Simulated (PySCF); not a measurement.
Computed data sheet: `CCS(C(F)(F)F)(=O)=O`

Compound: C₃H₅F₃O₂S.
SMILES with atom numbers: `[CH3:1][CH2:2][S:3](=[O:4])(=[O:5])[C:6]([F:7])([F:8])[F:9]` (hydrogens: H10, H11, H12 on C1; H13, H14 on C2)

Structure used (GFN2-xTB), in Å, numbered top down from 1:
```
atom  x, y, z in Å
C1     1.6181   -0.4239   -0.4199
C2     0.9193    0.7284    0.2612
S3    -0.6320    0.1485    1.0030
O4    -1.2826    1.2166    1.6899
O5    -0.4415   -1.0980    1.6707
C6    -1.7319   -0.2165   -0.5098
F7    -1.3644   -1.3362   -1.1287
F8    -1.6137    0.7865   -1.3861
F9    -2.9986   -0.3209   -0.1491
H10    2.6472   -0.1606   -0.6525
H11    1.6190   -1.2844    0.2450
H12    1.1198   -0.7011   -1.3449
H13    1.4876    1.1170    1.1037
H14    0.6531    1.5441   -0.4046
```

Structural features include: sulfone, CF3 group and C–F bond.

From GFN2-xTB geometry:

* Point group of the GFN2-xTB geometry: C1
* Rotational constants A, B, C of the GFN2-xTB geometry: 1.835, 1.334, 1.104 GHz

From PBE0/pcSseg-1 ground state and GIAO shieldings, non-relativistic (PySCF):

* Dipole moment: 4.09 D
* HOMO energy: -8.95 eV
* LUMO energy: 0.30 eV
* HOMO–LUMO gap: 9.25 eV
* Lowest Hirshfeld atomic charge: -0.31 e on O4
* Highest Hirshfeld atomic charge: +0.49 e on S3
* 13C chemical shifts (computed TMS as zero) by class: 131.8 (C6), 53.9 (C2), 9.4 (C1) ppm
* 1H chemical shifts (computed TMS as zero) by class: 3.13 (H13/H14), 1.51 (H10/H11/H12) ppm
* Isotropic shieldings of nuclei other than C and H, by class: 135 (O4/O5), 258 (F7/F8/F9), 184 (S3) ppm
* Mayer bond orders between heavy atoms: C1–C2 1.02, C2–S3 0.86, S3–O4 1.76, S3–O5 1.75, S3–C6 0.70, C6–F7 1.00, C6–F8 0.98, C6–F9 1.04

Monoisotopic mass from the formula: 161.9962 u.

The rotational constants make it an asymmetric top with κ = (2B − A − C)/(A − C) = -0.37, nearer the prolate limit (−1). With B = h/(8π²I), that is 505.379 GHz u Å² over I, the principal moments of inertia are 275.3, 378.8 and 457.6 u Å² (most abundant isotopes). A dipole of 4.09 D is allowed in C1, and pure rotational transitions are dipole-allowed. In atomic units the dipole is 1.61 e·bohr (1 au = 2.5417 D).

The structure is a single GFN2-xTB conformer in the gas phase; no vibrational or solvent corrections. NMR classes are plain means over equivalent atoms (diastereotopic ones count apart unless rotation or inversion swaps them), as if these changed places fast; in this geometry the members of some classes differ.

Cost: the PBE0/pcSseg-1 NMR shielding run behind this (14 atoms in its input) needed 28 s of wall time on one thread (processor not recorded).
